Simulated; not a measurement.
The numbers below are computed, except where a source is named.
Og, configuration [Rn] 5f14 6d10 7s2 7p6 (a chosen configuration; the ground configuration is not known). Level of theory: Dirac Kohn-Sham, PBEsol, spin-unpolarised, spherical densities, finite nucleus; Fermi nuclear charge, rms radius 6.14 fm (estimated from 0.836 A^(1/3) + 0.57 fm) (a radial shooting solver on a logarithmic mesh with Libxc functionals).

Normalised radial functions P(r) = r R(r) (large component), r in bohr:

r,6d3/2
0.002458,0.0010
0.003973,0.0029
0.006421,0.0080
0.01029,0.0222
0.01664,0.0594
0.02688,0.1404
0.04345,0.2579
0.06965,0.2730
0.1126,-0.0524
0.1819,-0.3940
0.294,0.1476
0.4751,0.5094
0.7617,-0.5470
1.231,-1.0254
1.989,-0.4372
3.215,-0.0616
5.154,-0.0023
8.329,0.0000

6d3/2: eigenvalue -39.196 eV, 3 radial nodes at r = 0.107, 0.271, 0.619 bohr, <r> = 1.26 bohr, 90 % of the charge inside 1.83 bohr.

Time and hardware: the run behind this needed 0.25 s of wall time on one thread (processor not recorded).
